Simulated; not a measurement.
One change: `[SiH3]O[SiH2]Br` becomes `O[SiH2][SiH2]O[SiH3]`.

PBE0-D4/def2-TZVP geometries, multiplicity 1. Each molecule was computed in one conformer, which needn't be the lowest.

Scalar relativity is left out up to krypton.

| property | `[SiH3]O[SiH2]Br` |
| --- | --- |
| HOMO–LUMO gap (ωB97M-V/def2-TZVPP) / eV | 12.16 |
| LUMO energy (PBE0/def2-TZVPP) / eV | -0.19 |
| ideal-gas entropy at 298 K and 1 bar (rigid rotor, harmonic PBE0-D4/def2-TZVP) / J/(mol·K) | 377 |
| HOMO energy (ωB97M-V/def2-TZVPP) / eV | -10.65 |
| size of the dipole moment (PBE/def2-TZVPP) / D | 0.98 |
| LUMO energy (PBE/def2-TZVPP) / eV | -1.07 |

(1) What does the change do to each property? (Estimate.)

## Answers

(1) The program gave:
```csv
property,`O[SiH2][SiH2]O[SiH3]`,shift
HOMO–LUMO gap (ωB97M-V/def2-TZVPP) / eV,10.45,-1.71
LUMO energy (PBE0/def2-TZVPP) / eV,-0.94,-0.75
"ideal-gas entropy at 298 K and 1 bar (rigid rotor, harmonic PBE0-D4/def2-TZVP) / J/(mol·K)",415,38
HOMO energy (ωB97M-V/def2-TZVPP) / eV,-9.66,0.99
size of the dipole moment (PBE/def2-TZVPP) / D,1.07,0.09
LUMO energy (PBE/def2-TZVPP) / eV,-1.79,-0.72
```

With PBE0 the HOMO rises by 0.86 eV and the LUMO falls by 0.75 eV, so the gap narrows by about 1.61 eV. PBE moves the HOMO by 0.80 eV and ωB97M-V by 0.99 eV. The zero-point energy changes by 78.8 kJ/mol with +12 modes. Dipoles are sizes alone; their direction can turn. Modes under 60 cm⁻¹, often nearly free rotors, make the harmonic entropy too high.

Spin–orbit coupling is left out; it splits and shifts lone-pair levels of the heavy atoms by tenths of an eV.

Wall times of runs on species here (9 to 13 atoms): PBE0-D4/def2-TZVPP single point (2 runs), 4.5 to 4.9 s each on 2 to 4 threads; PBE0-D4/def2-TZVP vibrational analysis (2 runs), 53 s to 4 min each on 2 to 4 threads, plus one NVIDIA H100 GPU for one of the runs. They ran on AMD EPYC 7R13 or Arm Neoverse V1. The hosts and some GPUs were shared, and the program was a development build.
